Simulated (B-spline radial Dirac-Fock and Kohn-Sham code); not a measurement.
Scattering functions of Fr³⁸⁺

System: Fr³⁸⁺, configuration [Kr] 4d10 4f3.

Method: Dirac-Fock orbitals of the configuration average with a finite nucleus. Computed with a radial B-spline solver. f₀ is the Fourier transform of the spherical electron density, S the Waller-Hartree incoherent function, and s = sin θ/λ. The electron scattering factor follows from the Mott-Bethe formula f_e = 0.023934 Å⁻¹·(Z − f₀)/s².

```csv
s (Å⁻¹),f₀,S,f_e (Å)
0,49.000,0.000,–
0.05,48.937,0.049,364.400
0.1,48.749,0.194,91.550
0.15,48.438,0.434,41.020
0.2,48.007,0.763,23.331
0.25,47.463,1.176,15.141
0.3,46.810,1.667,10.688
0.35,46.056,2.227,8.000
0.4,45.211,2.848,6.251
0.45,44.282,3.521,5.049
0.5,43.279,4.237,4.186
0.6,41.095,5.762,3.052
0.7,38.744,7.359,2.357
0.8,36.307,8.974,1.896
0.9,33.863,10.569,1.570
1,31.478,12.119,1.329
1.1,29.207,13.610,1.143
1.2,27.092,15.038,0.996
1.4,23.419,17.713,0.776
1.6,20.527,20.169,0.621
1.8,18.334,22.426,0.507
2,16.685,24.485,0.421
2.5,13.872,28.769,0.280
3,11.670,31.967,0.200
3.5,9.642,34.411,0.151
4,7.927,36.367,0.118
5,5.762,39.356,0.078
6,4.758,41.532,0.055
```

f₀ starts at the number of electrons, 49, and has fallen to half at s ≈ 1.34 Å⁻¹. The sum of ⟨r²⟩ over the electrons is 3.420 bohr². For an ion f_e diverges as s goes to zero, because of the net charge.
